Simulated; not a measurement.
Reaction (ligand exchange at a Mg–N bond): `C[CH2][Mg][NH2]` + HBr → `C[CH2][Mg][Br]` + NH₃

Calculated with an electronic-structure code (gas phase, PBE0-D4/def2-TZVP geometries, no zero-point term in ΔE). CCSD(T)/CBS adds triple-zeta CCSD(T) − MP2 to the extrapolated MP2 energy (def2 sets, frozen cores). This one scheme is used for every species. For Br, Mg outer-core shells are correlated without core-valence functions, which leaves a few kJ/mol of doubt a bond. Scalar relativity is left out up to krypton. Each species was taken in one conformer, which may not be the lowest.

```
          species  CCSD(T)/CBS(def2) energy (Eh)
`C[CH2][Mg][NH2]`                     -334.92798
              HBr                    -2573.91920
 `C[CH2][Mg][Br]`                    -2852.39929
              NH₃                      -56.50880
```

Question: Work out ΔE.

Answer: ΔE = (-2852.39929) + (-56.50880) − (-334.92798) − (-2573.91920) = -0.06091 Eh = -159.9 kJ/mol.

Largest T1 diagnostic among the species: 0.009.

Leaving LDA and LC-ωPBE aside and taking each functional with its dispersion term where it has one, the values, not all of them listed here, spread over 19.7 kJ/mol, from r2SCAN0-D4 to BLYP-D4. LDA lies +5.7 kJ/mol from PBE without D4. From PBE to PBE0 (25 % exact exchange), in def2-TZVPP and without D4, ΔE moves by −9.1 kJ/mol.

Wall times of runs on species here (2 to 11 atoms): LC-wPBE/def2-TZVPP single point (3 runs), 0.55 to 1.9 s each; PBE0-D4/def2-TZVP vibrational analysis (4 runs), 3.5 s to 1.7 min each. They ran on 2 to 4 threads of various AMD EPYC, Arm Neoverse and Intel Xeon processors. The hosts were shared with other jobs. The program was a development build.
